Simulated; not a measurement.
HGa (SMILES [GaH]), singlet, geometry from GFN2-xTB (such geometries of metal compounds can be far from the true shape).

The input:
Input:
```yaml
crystal:
  periodic: [false, false, false]
  atoms:
    - {symbol: Ga, position_ang: [-0.00000000, -0.00000000, -0.05952365]}
    - {symbol: H, position_ang: [0.00000000, 0.00000000, 1.84523317]}
basis:
  gaussian:
    orbitals: STO-3G
hamiltonian:
  xc: {name: wB97X-V}
```

Question: What number of basis functions does the program with WB97X-V/STO-3G give?

Answer: 19

Question: What is the computed total energy (WB97X-V/STO-3G)?

Answer: -1902.5328 Eh
